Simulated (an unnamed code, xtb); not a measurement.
# C2HLiS: which of two structures lies lower

Structure a is a singlet given by its coordinates and structure b is `[Li][C]#CS`, a singlet. Both are isolated molecules in the gas phase, relaxed with r2SCAN-D4/def2-TZVP.

a (Å):

```xyz
5

C    -1.7647   -1.6064   -0.9188
C    -0.9721   -2.5309   -0.6973
Li   -1.6072   -2.1793   -2.8140
S    -2.7676   -0.5290   -1.6597
H    -0.3422   -3.1900   -0.1449
```

Close contacts (Å): C1–C2 1.24, C1–Li3 1.99, C1–S4 1.65, C2–Li3 2.24, Li3–S4 2.32, C2–H5 1.07.

b (Å):

```xyz
5

C     0.0121   -0.1280    0.1474
C    -0.2343    0.6840    1.0415
Li   -0.6046    1.9368    2.4091
S     0.2218   -1.3375   -1.0039
H     1.2172   -0.7693   -1.7167
```

**Question.** Which of the two would you expect CCSD(T)/def2-TZVPP electronic energies to favour?

**Answer.** Structure a; the calculation gives E(b) − E(a) = +30.5 kcal/mol.

How the difference moves with the method:

| level | geometry | E(b) − E(a) (kcal/mol) | departure from the last row (kcal/mol) | job, with rough time for the two |
| --- | --- | --- | --- | --- |
| r2SCAN-D4/def2-TZVP | r2SCAN-D4/def2-TZVP | +34.4 | +3.9 | optimisation, 31 s |
| HF/def2-TZVPP | r2SCAN-D4/def2-TZVP | +27.6 | −2.9 | part of the CCSD(T) run |
| MP2/def2-TZVPP | r2SCAN-D4/def2-TZVP | +32.6 | +2.1 | part of the CCSD(T) run |
| CCSD(T)/def2-TZVPP | r2SCAN-D4/def2-TZVP | +30.5 |  | single point, 19 s |

None of the levels shown reverses the order. The largest departure from CCSD(T)/def2-TZVPP is that of r2SCAN-D4/def2-TZVP, 3.9 kcal/mol. Levels run at GFN2-xTB geometries aren't shown.

With harmonic frequencies from r2SCAN-D4/def2-TZVP (ideal gas, rigid rotor, one conformer each, 298.15 K, 1 atm): on the last row, ΔE + ΔZPE = +29.1, ΔH = +29.5, ΔG = +28.6 kcal/mol.

The correlated steps freeze 7 core orbitals; the last core shell of Li is correlated, in a basis made for valence electrons. Run with the unnamed code; the last row on 2 threads of Arm Neoverse V2 on a shared host.
